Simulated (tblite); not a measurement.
C5H4Cl2O.
Atom-mapped SMILES: `[O:1]=[C:2]1[CH2:3][CH:4]=[C:5]1[CH:6]([Cl:7])[Cl:8]` (hydrogens: H9, H10 on C3; H11 on C4; H12 on C6)

Computed with GFN2-xTB (tblite), gas phase: nudged elastic band of 9 images (0 to 8), spring 0.2 eV/Å², climbing image at the end, force threshold 0.05 eV/Å. No saddle search or frequency run followed, so the top image need not be a first-order saddle, and its height can exceed the method's true barrier by a kcal/mol or more.

The band describes a rotation about C5–C6 (fully substituted alkene carbon, CHCl2 carbon), followed by the dihedral C2–C5–C6–Cl7, from the optimised start (-92°) to a second optimised geometry at 60°.

Q: How does the energy change from image to image?

A: 
```json
{"image": "0", "dihedral (°)": "-92", "E (eV)": "0.000", "C5–C6 (Å)": "1.476", "C2···Cl7 (Å)": "3.70", "largest true force (eV/Å)": "0.01"}
{"image": "1", "dihedral (°)": "-74", "E (eV)": "0.006", "C5–C6 (Å)": "1.476", "C2···Cl7 (Å)": "3.53", "largest true force (eV/Å)": "0.05"}
{"image": "2", "dihedral (°)": "-55", "E (eV)": "0.025", "C5–C6 (Å)": "1.477", "C2···Cl7 (Å)": "3.36", "largest true force (eV/Å)": "0.05"}
{"image": "3", "dihedral (°)": "-36", "E (eV)": "0.056", "C5–C6 (Å)": "1.479", "C2···Cl7 (Å)": "3.24", "largest true force (eV/Å)": "0.05"}
{"image": "4", "dihedral (°)": "-16", "E (eV)": "0.087", "C5–C6 (Å)": "1.481", "C2···Cl7 (Å)": "3.18", "largest true force (eV/Å)": "0.05"}
{"image": "5", "dihedral (°)": "3", "E (eV)": "0.098", "C5–C6 (Å)": "1.481", "C2···Cl7 (Å)": "3.16", "largest true force (eV/Å)": "0.05"}
{"image": "6", "dihedral (°)": "22", "E (eV)": "0.085", "C5–C6 (Å)": "1.479", "C2···Cl7 (Å)": "3.20", "largest true force (eV/Å)": "0.05"}
{"image": "7", "dihedral (°)": "41", "E (eV)": "0.064", "C5–C6 (Å)": "1.477", "C2···Cl7 (Å)": "3.29", "largest true force (eV/Å)": "0.04"}
{"image": "8", "dihedral (°)": "60", "E (eV)": "0.054", "C5–C6 (Å)": "1.476", "C2···Cl7 (Å)": "3.44", "largest true force (eV/Å)": "0.01"}
```

Barriers of this band. The top is image 5 at 3°: 0.098 eV forward and 0.044 eV back; the end lies 0.054 eV above the start. The central bond is 0.005 Å longer at the top than at the start.

Q: What rate follows at 298 K for crossing this barrier forward?

A: Taking the electronic barrier for the free energy of activation (no zero-point or entropy terms, transmission 1), rate = (kT/h)·exp(−ΔE/kT) ≈ 1 × 10^11 s⁻¹, whose inverse is 7 × 10^-12 s. An error of 1 kcal/mol in the barrier changes this by a factor of 5, and the method and the loose band can each miss by that much or more. The barrier is only 3.8 kT, where transition-state theory is rough.

Q: How would the two end points share their population at 298 K, from these energies alone?

A: exp(−ΔE/kT) with ΔE = 0.054 eV gives 0.12 for the higher one (end) against 1 for the lower, without vibrational, rotational or degeneracy terms. GFN2-xTB can put conformers this close in the wrong order.

The cost below is that of the whole band run. Hardware: one thread of an AMD EPYC (shared host). Cost: 11 s, 0.18 GiB resident at most.
